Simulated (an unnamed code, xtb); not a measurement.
Final energies of AlGaF4, multiplicity 1 in kcal/mol relative to the start "two intended bridges, folded", each level at its own relaxed geometry (xtb for GFN2-xTB, else the unnamed code in def2-TZVP; the unnamed code runs restricted). An optimiser finds the nearest stationary point, so a lower structure may exist.

The structure taken as zero, at PBE-D3(BJ)/def2-TZVP:

```xyz
6

Al     0.2317     0.3017    -1.0356
Ga    -0.3362    -0.4378     1.4994
F     -0.6743    -0.8780    -1.7794
F     -0.7068    -0.9204     3.1585
F      1.8780     0.0956    -0.9215
F     -0.3923     1.8391    -0.9216
```
Charge 0, spin multiplicity 1.

Some of these ends are very flat (a mode under 20 cm⁻¹), so their symmetry is not resolved and earns no star.

| start | ends at PBE-D3(BJ) as | GFN2-xTB | PBE-D3(BJ) |
|---|---|---|---|
| two monomers face to face | three-dimensional, 5 bonds (1 Al with 3 neighbours, 4 F with 1 neighbour, 1 Ga with 3 neighbours) [F][Al]([F])[Ga]([F])[F] (C2v) | 36.3 | 23.9 |
| two intended bridges, folded | three-dimensional, 5 bonds (1 Al with 4 neighbours, 4 F with 1 neighbour, 1 Ga with 2 neighbours) (C3v) | 0.0 | 0.0 |

These singlets are restricted; the higher structures may have open shells.
